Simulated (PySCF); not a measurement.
C₂H₆N₂OSi. Atoms are numbered in the order given.

```xyz
12

C     -1.8610    -1.2204     0.1427
Si    -0.7992     0.1480    -0.5557
N     -1.4278     1.6765    -0.0659
N      0.8318    -0.1492    -0.0062
C      1.9583    -0.3012     0.3710
O      3.0621    -0.4537     0.7434
H     -1.8781    -1.1740     1.2441
H     -1.4643    -2.2071    -0.1432
H     -2.8965    -1.1378    -0.2228
H     -0.7347     0.1485    -2.0394
H     -1.0768     2.5296    -0.4912
H     -1.6701     1.8377     0.9076
```
Charge 0, spin multiplicity 1.

The structure is a stationary point at B3LYP-D3(BJ)/def2-SVP. The structure was generated by enumeration; whether it is a known compound was not checked. Other conformers were not sampled.

The numbers are results of B3LYP/def2-TZVP in PySCF, not measurements.

ESP charges are fitted to the potential on shells at 1.4 to 2.0 van der Waals radii. Atomic charges (e):

```
atom  meta-Löwdin  Mulliken  ESP fit    IAO  Löwdin
----  -----------  --------  -------  -----  ------
C1          -0.60     -0.45      [?]  -0.74   -0.43
Si2          1.02      0.46      [?]   1.21    0.13
N3          -0.73     -0.60    -1.13  -0.86   -0.25
N4          -0.52     -0.21    -0.69  -0.60    0.07
C5           0.49      0.26     0.69   0.53   -0.36
O6          -0.38     -0.24      [?]  -0.39    0.16
H7           0.12      0.12     0.20   0.15    0.13
H8           0.13      0.13     0.18   0.16    0.13
H9           0.13      0.13     0.18   0.16    0.13
H10         -0.13     -0.06    -0.17  -0.16   -0.03
H11          0.24      0.23      [?]   0.27    0.16
H12          0.23      0.23      [?]   0.27    0.16
```

Task: Complete the blanks. (Estimate from the structure and the level; the computed values follow.)

Result: 
- C1, ESP fit: -0.75
- Si2, ESP fit: 1.10
- O6, ESP fit: -0.42
- H11, ESP fit: 0.40
- H12, ESP fit: 0.41

Computed Mayer and Wiberg (Löwdin basis) orders of the bonds:
| bond | Mayer | Wiberg |
|---|---|---|
| C1–Si2 | 1.01 | 1.19 |
| Si2–N3 | 1.20 | 1.52 |
| Si2–N4 | 0.96 | 1.22 |
| N4–C5 | 2.10 | 2.52 |
| C5–O6 | 2.07 | 2.82 |
| C1–H7 | 0.95 | 0.90 |
| C1–H8 | 0.95 | 0.90 |
| C1–H9 | 0.95 | 0.90 |
| Si2–H10 | 0.95 | 0.89 |
| N3–H11 | 0.92 | 0.95 |
| N3–H12 | 0.92 | 0.95 |
